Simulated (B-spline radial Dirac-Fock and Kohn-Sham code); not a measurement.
## Elastic scattering of 48.8 keV positrons by the Md atom

Model: relativistic (Dirac) partial waves in the static field of the Dirac-Fock atom, without polarisation or absorption potentials. Program: a B-spline atomic structure program.

```
θ (°)  dσ/dΩ (Å²/sr)  Sherman function
    0            220             0.000
    1           71.8             0.000
    2           22.9             0.000
    3           8.76             0.000
    5           1.97             0.000
    7          0.693             0.000
   10          0.225             0.001
   15         0.0595             0.001
   20         0.0234             0.002
   25         0.0111             0.002
   30        0.00594             0.003
   40        0.00217             0.004
   50       0.000998             0.005
   60       0.000535             0.006
   70       0.000319             0.007
   80       0.000207             0.007
   90       0.000143             0.008
  100       0.000105             0.007
  110       8.08e-05             0.007
  120       6.50e-05             0.007
  130       5.43e-05             0.006
  140       4.71e-05             0.005
  150       4.22e-05             0.004
  160       3.91e-05             0.003
  170       3.74e-05             0.001
  180       3.68e-05             0.000
```

The total elastic cross section is 0.433 Å², the first transport cross section 0.00389 Å² and the second, weighted with (3/2) sin²θ, 0.00912 Å². The mean deflection is ⟨1 − cos θ⟩ = 0.00900, and 0.11 % of the collisions scatter beyond 90°.

Phase shifts modulo π (rad) for κ = −1 to −5: -1.331, -0.372, 0.236, 0.661, 0.979.

Values without a named source are computed, but for edge energies of neutral atoms, which are taken from tables.
